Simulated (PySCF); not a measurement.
From a computed spectrum to the compound

A species of 13 atoms with charge 1 has these harmonic modes (PBE0, small Gaussian bases with core potentials, PySCF 2.14.0):

| cm⁻¹ | km/mol | symmetry |
| --- | --- | --- |
| -16 | – |  |
| 35 | 0.1 |  |
| 48 | 0.4 |  |
| 112 | 1.1 |  |
| 112 | 1.2 |  |
| 121 | 0.4 |  |
| 453 | 0.0 |  |
| 495 | 7.2 |  |
| 495 | 7.4 |  |
| 700 | 0.0 |  |
| 704 | 0.0 |  |
| 740 | 0.0 |  |
| 807 | 39.7 |  |
| 819 | 69.8 |  |
| 820 | 68.5 |  |
| 1191 | 6.1 |  |
| 1191 | 6.4 |  |
| 1216 | 0.0 |  |
| 1407 | 7.2 |  |
| 1408 | 5.5 |  |
| 1409 | 1.9 |  |
| 1412 | 1.2 |  |
| 1413 | 0.4 |  |
| 1416 | 32.1 |  |
| 3073 | 10.4 |  |
| 3073 | 8.6 |  |
| 3075 | 1.8 |  |
| 3199 | 0.0 |  |
| 3199 | 1.1 |  |
| 3201 | 20.8 |  |
| 3231 | 15.5 |  |
| 3231 | 4.5 |  |
| 3232 | 11.2 |  |

Question: Which species is it, and in which structure?

Answer: [Pb(CH3)3]+ (singlet):
```xyz
13

Pb    0.0000    0.0001    0.0000
C     2.2153   -0.0128   -0.0146
H     2.5335    0.3668   -0.9973
H     2.5638    0.6675    0.7751
H     2.5755   -1.0362    0.1456
C    -1.0970    1.9246    0.0218
H    -1.6768    1.9816   -0.9111
H    -1.7820    1.9079    0.8816
H    -0.3813    2.7522    0.0951
C    -1.1183   -1.9130   -0.0076
H    -0.6558   -2.5757   -0.7520
H    -1.0107   -2.3506    0.9966
H    -2.1729   -1.7178   -0.2370
```
 Negative wavenumbers this small are taken as noise. 
 Other answers can fit too; this one was computed.

The PySCF run behind this (13 atoms in its input) took 4.5 min of wall time on 2 threads of Arm Neoverse V2. The host was shared, so the time is rough.
